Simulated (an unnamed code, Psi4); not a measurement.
Intermolecular potential of C2H7AlO ··· H3N (SMILES [CH3][Al]([CH3])[OH] and N), singlet. Monomers: optimised at B3LYP-D3(BJ) (def2-TZVP), held rigid. Orientation: lowest of the rigid-body minima from ten starts at GFN2-xTB (searched outside a hard wall at short contacts). The monomers approach along the line of their centres of mass (distance R); nothing else relaxes. The shortest distances reach bonding range, where SAPT0 and rigid monomers are unreliable.

Levels: PBE/def2-TZVP, counterpoise-corrected (Psi4); PBE-D3(BJ)/def2-TZVP, counterpoise-corrected (Psi4); B3LYP-D3(BJ)/def2-TZVP, counterpoise-corrected (Psi4); CCSD(T)/aug-cc-pVDZ = CCSD(T) on RHF/aug-cc-pVDZ, frozen core, counterpoise-corrected in the unnamed code.

Interaction energies in kcal/mol; the last columns give the difference from CCSD(T):

| R / Å | PBE/def2-TZVP | PBE-D3(BJ)/def2-TZVP | B3LYP-D3(BJ)/def2-TZVP | CCSD(T)/aug-cc-pVDZ | PBE/def2-TZVP − CCSD(T)/aug-cc-pVDZ | PBE-D3(BJ)/def2-TZVP − CCSD(T)/aug-cc-pVDZ | B3LYP-D3(BJ)/def2-TZVP − CCSD(T)/aug-cc-pVDZ |
|---|---|---|---|---|---|---|---|
| 1.91 | 0.32 | -2.39 | -2.62 | 3.11 | -2.79 | -5.50 | -5.73 |
| 2.14 | -10.78 | -13.28 | -13.42 | -10.58 | -0.20 | -2.69 | -2.84 |
| 2.32 | -12.43 | -14.74 | -14.77 | -13.06 | 0.63 | -1.68 | -1.71 |
| 2.49 | -11.82 | -13.94 | -13.91 | -12.73 | 0.91 | -1.21 | -1.18 |
| 2.68 | -10.28 | -12.18 | -12.11 | -11.22 | 0.94 | -0.96 | -0.89 |
| 3.00 | -7.44 | -8.98 | -8.91 | -8.25 | 0.81 | -0.72 | -0.66 |
| 3.34 | -5.04 | -6.21 | -6.15 | -5.69 | 0.65 | -0.52 | -0.46 |
| 3.80 | -2.93 | -3.68 | -3.60 | -3.39 | 0.46 | -0.30 | -0.21 |
| 4.54 | -1.25 | -1.60 | -1.51 | -1.50 | 0.25 | -0.10 | -0.02 |
| 5.55 | -0.43 | -0.55 | -0.55 | -0.55 | 0.13 | 0.00 | 0.01 |
| 6.80 | -0.13 | -0.17 | -0.20 | -0.20 | 0.07 | 0.03 | 0.00 |

PBE/def2-TZVP is furthest from CCSD(T)/aug-cc-pVDZ at 1.91 (-2.79 kcal/mol, below); its mean absolute difference over the points is 0.71 kcal/mol.

PBE-D3(BJ)/def2-TZVP is furthest from CCSD(T)/aug-cc-pVDZ at 1.91 (-5.50 kcal/mol, below); its mean absolute difference over the points is 1.25 kcal/mol.

B3LYP-D3(BJ)/def2-TZVP is furthest from CCSD(T)/aug-cc-pVDZ at 1.91 (-5.73 kcal/mol, below); its mean absolute difference over the points is 1.25 kcal/mol.
